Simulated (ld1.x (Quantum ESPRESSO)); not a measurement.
**Logarithmic derivatives: V, TM**

ld1.x (Quantum ESPRESSO) 7.5 input, shortened:

```
&input
   title='V', zed=23., rel=1, dft='PZ', iswitch=3,
   config='[Ar] 3d3 4s1 4p0'
 /
 &inputp
   pseudotype=2, tm=.true., lloc=2,
   nlcc=.false.
 /
3
3S  1  0   2.00   0.00  1.05  1.05  0.0
3P  2  1   6.00   0.00  1.50  1.50  0.0
3D  3  2   3.00   0.00  1.55  1.55  0.0
 &test
   configts(1)='3s2 3p6 3d3 4s1 4p0'
 /
```

Occupied shells without a wave of their own: 4s. They enter only through the test configuration that unscreens the potential.

The phase is arctan(r·u′/u) with u = r·R(r), unwrapped; energies in Ry, scanned from -8 to 5 Ry. A pole is an energy at which the radial function vanishes at the test radius. The pseudo phase is shifted by a multiple of π to meet the all-electron one at the reference energy, and phase errors are pseudo minus all-electron; the curves can meet again beyond the range given. Levels narrower than the energy grid can be missing from the lists of poles.

```tsv
channel	radius (bohr)	reference energy (Ry)	poles, all-electron	poles, pseudo	unbroken range about the reference energy with phases within 0.05 rad	phase error 1 Ry above the reference energy (rad)
s	1.71	-5.70	-5.10	-5.10, 4.40	below 0.7	+0.002
p	1.71	-3.80	-2.99	-2.98	below 1.7	+0.003
d	1.71	-0.95	0.28	0.33	below 2.4	+0.009
```

Phases in the s channel:

```tsv
E (Ry)	all-electron	pseudo
-8.00	1.243	1.246
-7.76	1.221	1.224
-7.52	1.193	1.196
-7.28	1.155	1.158
-7.04	1.099	1.103
-6.80	1.010	1.015
-6.56	0.846	0.853
-6.32	0.472	0.482
-6.08	-0.355	-0.349
-5.84	-1.058	-1.057
-5.60	-1.350	-1.350
-5.36	-1.487	-1.487
-5.12	-1.566	-1.565
-4.88	-1.618	-1.616
-4.64	-1.655	-1.653
-4.40	-1.685	-1.682
-4.16	-1.708	-1.706
-3.92	-1.729	-1.726
-3.68	-1.748	-1.744
-3.44	-1.764	-1.761
-3.20	-1.781	-1.777
-2.96	-1.796	-1.792
-2.72	-1.812	-1.807
-2.48	-1.827	-1.823
-2.24	-1.844	-1.839
-2.00	-1.861	-1.855
-1.76	-1.878	-1.873
-1.52	-1.897	-1.893
-1.28	-1.918	-1.913
-1.04	-1.941	-1.937
-0.80	-1.966	-1.963
-0.56	-1.994	-1.993
-0.32	-2.026	-2.028
-0.08	-2.063	-2.070
0.16	-2.106	-2.120
0.40	-2.156	-2.182
0.64	-2.216	-2.260
0.88	-2.289	-2.363
1.12	-2.377	-2.499
1.36	-2.487	-2.683
1.60	-2.622	-2.928
1.84	-2.787	-3.228
2.08	-2.979	-3.543
2.32	-3.192	-3.823
2.56	-3.407	-4.043
2.80	-3.607	-4.208
3.04	-3.779	-4.332
3.28	-3.923	-4.429
3.52	-4.039	-4.506
3.76	-4.133	-4.571
4.00	-4.210	-4.628
4.24	-4.273	-4.680
4.48	-4.325	-4.729
4.72	-4.369	-4.777
4.96	-4.407	-4.828
```

The calculation behind this needed 2 s of wall time on one thread (processor not recorded).
